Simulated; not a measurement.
Charge is removed step by step from the 3p3/2 level of Am, starting from [Ne] 3s2 3p(1/2: 2, 3/2: 4) 3d10 4s2 4p6 4d10 4f14 5s2 5p6 5d10 5f7 6s2 6p6 7s2. All-electron calculation, Dirac Kohn-Sham, PBEsol, spin-unpolarised, spherical densities, finite nucleus; open shells fill j = l - 1/2 first; Fermi nuclear charge, rms radius 5.9048 fm. Program: a radial shooting solver on a logarithmic mesh with Libxc functionals.

removed (e),E - E(0) (eV),eigenvalue (eV),E minus straight line (eV)
0,0.000,-4618.0,0.000
0.125,577.88,-4628.1,-4.509
0.25,1157.0,-4638.3,-7.749
0.375,1737.5,-4648.6,-9.708
0.5,2319.2,-4658.9,-10.378
0.625,2902.2,-4669.3,-9.749
0.75,3486.5,-4679.8,-7.815
0.875,4072.1,-4690.3,-4.568
1,4659.1,-4700.9,0.000

Removing the whole electron costs 4659.1 eV by Delta-SCF, against 4618.0 eV from minus the eigenvalue at the starting occupation. Slater's transition state (half an electron removed) gives 4658.9 eV. Integrating minus the eigenvalue over the occupation (Janak's theorem) gives 4659.1 eV. The mean slope of the eigenvalue, de/dn, is 83.0 eV per electron.

Time and hardware: 9 timed runs behind this needed 0.21 to 0.22 s of wall time each (median 0.22 s), on one thread (processor not recorded).
